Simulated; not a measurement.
Ge9+, configuration [Ar] 3d4 4d1 (not the ground configuration). All-electron calculation, scalar-relativistic Kohn-Sham, PBE, spin-polarised, spherical densities, finite nucleus; open shells are filled with parallel spins first; Fermi nuclear charge, rms radius 4.0742 fm. Program: a radial shooting solver on a logarithmic mesh with Libxc functionals.

Normalised radial functions P(r) = r R(r), r in bohr:

```
   r/bohr * 4s up (the largest magnitude, 1.02, reaches the edge; | marks zero)
 0.001787                             |*
 0.002309                             |*
 0.002982                             | *
 0.003852                             | *
 0.004976                             |  *
 0.006377                             |  *
 0.008237                             |   *
  0.01064                             |    *
  0.01374                             |    *
  0.01775                             |     *
  0.02293                             |     *
  0.02963                             |     *
  0.03827                             |    *
  0.04943                             | *
  0.06386                            *|
  0.08249                        *    |
   0.1057                     *       |
   0.1365                   *         |
   0.1764                    *        |
   0.2278                           * |
   0.2943                             |      *
   0.3802                             |              *
   0.4911                             |              *
   0.6344                             |    *
   0.8195                  *          |
    1.059    *                        |
    1.356  *                          |
    1.752          *                  |
    2.263                     *       |
    2.924                           * |
    3.777                             *
    4.879                             *
```

4s up (empty): eigenvalue -151.88 eV, 3 radial nodes at r = 0.0603, 0.245, 0.690 bohr, <r> = 1.32 bohr, 90 % of the charge inside 1.88 bohr.

Timing: the calculation behind this needed 0.15 s of wall time on one thread (processor not recorded).
